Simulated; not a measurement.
Cost and result for the atomization energy of C$_{5}$H$_{8}$O$_{2}$ (`C=CCOC(C)=O`) (15 atoms, 14 bonds).

```xyz
15

C    -2.176    0.786    1.693
C    -1.543    0.326    0.624
C    -0.448    1.068   -0.061
O     0.787    0.336   -0.038
C     0.932   -0.609   -0.979
C     2.257   -1.295   -0.847
O     0.098   -0.859   -1.808
H    -2.987    0.235    2.154
H    -1.910    1.738    2.143
H    -1.820   -0.626    0.182
H    -0.712    1.270   -1.102
H    -0.232    2.006    0.451
H     2.322   -1.784    0.127
H     2.367   -2.030   -1.640
H     3.064   -0.562   -0.897
```

The species carries charge 0 and has multiplicity 1. All single points use the PBE0-D4/def2-TZVP geometry. It is one conformer, not always the lowest. Program: an electronic-structure code. All runs use 2 threads of an AMD EPYC 7R13 on a shared host and a share of an NVIDIA H100 80 GB. Times are those of one run each, without the atoms' runs, and a repeat can differ threefold. Electronic energies, without spin–orbit coupling; frozen cores. CCSD(T)/CBS adds CCSD(T) − MP2 in def2-TZVPP to the MP2 limit, and its time is that of the two runs behind it. T1 = 0.014. B3LYP takes the VWN-RPA correlation (the form of Gaussian; ORCA's B3LYP/G).

CCSD(T)/CBS is a level of theory with its own doubt, some kJ/mol a heavy atom from the limit and from the frozen cores, so smaller differences don't rank the functionals.

```tsv
level	functions	atomization (kcal/mol)	difference from CCSD(T)/CBS	per bond
B3LYP-D4/def2-TZVPP (with forces)	329	1531.6	2.6	0.2
MP2/def2-QZVPP	639	1547.0	18.0	1.3
CCSD(T)/CBS(def2)	–	1529.0	0.0	0.0
ωB97M-V/def2-TZVPP (with forces)	329	1535.6	6.6	0.5
r2SCAN-D4/def2-TZVPP (with forces)	329	1538.3	9.3	0.7
B2PLYP/def2-TZVPP	329	1517.9	-11.1	-0.8
PBE0-D4/def2-TZVPP	329	1542.9	13.9	1.0
PBE-D4/def2-TZVPP (with forces)	329	1579.3	50.3	3.6
ωB97X-V/def2-TZVPP	329	1532.5	3.5	0.3
CCSD(T)/def2-TZVPP	329	1492.1	-36.9	-2.6
```

Problem. Order the runs by time, with rough figures. (An estimate is asked.)

Solution. Computed: PBE0-D4/def2-TZVPP 2.1 s; r2SCAN-D4/def2-TZVPP (with forces) 2.9 s; ωB97X-V/def2-TZVPP 3.5 s; B3LYP-D4/def2-TZVPP (with forces) 3.5 s; B2PLYP/def2-TZVPP 3.6 s; PBE-D4/def2-TZVPP (with forces) 3.9 s; MP2/def2-QZVPP 4.2 s; ωB97M-V/def2-TZVPP (with forces) 5.5 s; CCSD(T)/def2-TZVPP 9 s; CCSD(T)/CBS(def2) 13 s.

In def2-TZVPP, CCSD(T) changes the Hartree–Fock value by +385.2 kcal/mol (the triples alone add +26.1 kcal/mol) and MP2 changes it by +418.4 kcal/mol; breaking electron pairs costs correlation energy, which Hartree–Fock lacks. From PBE to PBE0 (25 % exact exchange), in def2-TZVPP and without D4, the atomization energy moves by −35.4 kcal/mol: exact exchange takes away binding that semilocal exchange gives to molecules. The D4 term adds +10.7 kcal/mol with B3LYP and +5.7 kcal/mol with PBE0; it sums over pairs of atoms, weighted by their polarisabilities, and B3LYP, whose exchange is more repulsive, gets the larger term.
